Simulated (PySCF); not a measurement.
An unknown is described by computed data only.

Formula: C4H7F3O2S.

| Item | Value |
| --- | --- |
| Rotational structure | rotational constants A, B, C: 2.085, 0.738, 0.688 GHz [PBE0-D3(BJ)/def2-SVP] |
| Valence photoelectron | vertical ionisation energy: 10.75 eV [ΔSCF PBE0/def2-SVPD] |
| Dipole | 3.70 D [PBE0/def2-SVPD] |
| UV, first state | lowest singlet excitation: 7.56 eV (164 nm, f = 0.006) [TDDFT PBE0/def2-SVPD] |
| 13C NMR | chemical shifts (computed TMS as zero) by class: 126.4 (1 C), 60.3 (1 C), 54.5 (1 C), 4.9 (1 C) ppm [GIAO PBE0/pcSseg-1] |
| NMR, other nuclei | isotropic shieldings of nuclei other than C and H, by class: 116 (2 O), 252 (3 F), 194 (1 S) ppm [GIAO PBE0/pcSseg-1] |
| UV, strongest line | among the 10 lowest singlet transitions: S5 at 8.44 eV (147 nm, f = 0.149) [TDDFT PBE0/def2-SVPD] |

Electronic properties: PySCF, gas phase, density fitting. Levels stand in brackets. One conformer (not necessarily the lowest) at the PBE0-D3(BJ)/def2-SVP geometry, without solvent, vibrations or thermal averaging. NMR classes are plain means over equivalent atoms (diastereotopic ones count apart unless rotation or inversion swaps them), as if these changed places fast.

**Question.** What is the compound? Reason from the data.

**Answer.** Numbering: `[CH3:1][CH2:2][S:3](=[O:4])(=[O:5])[CH2:6][C:7]([F:8])([F:9])[F:10]`. 4 carbons fall into 4 classes; from least to most shielded: CF3 carbon [C7] (126.4 ppm), sp3 carbon bound to sulfur [C6] (60.3 ppm), sp3 carbon bound to sulfur [C2] (54.5 ppm), methyl carbon [C1] (4.9 ppm). The other shieldings belong to: 116 ppm, sulfonyl oxygen [O4/O5]; 252 ppm, fluorine of a CF3 group [F8/F9/F10]; 194 ppm, sulfonyl sulfur [S3]. The first electron is taken from the HOMO, whose largest Löwdin shares are 0.28 on a sulfonyl oxygen, 0.26 on a sulfonyl oxygen, 0.14 on an sp3 carbon bound to sulfur and 0.12 on the sulfonyl sulfur. The optimised geometry has point group C1 and is an asymmetric top. Structure: `CCS(=O)(=O)CC(F)(F)F`. The assignments are read from this structure; whether some other isomer fits the data as well wasn't checked.

The values belong to the conformer `[CH3:1][CH2:2][S:3](=[O:4])(=[O:5])[CH2:6][C:7]([F:8])([F:9])[F:10]`: C1–C2–S3–O4 -67°, C2–S3–C6–C7 72°, S3–C6–C7–F8 -177°.

Wall time of the runs with 17 atoms in the input: PBE0/pcSseg-1 NMR shielding, 65 s; PBE0-D3(BJ)/def2-SVP geometry optimisation, 6.3 min; TDDFT PBE0/def2-SVPD, 13 min. They ran on one thread (processor not recorded). The times give a sense of scale, and aren't a controlled comparison.
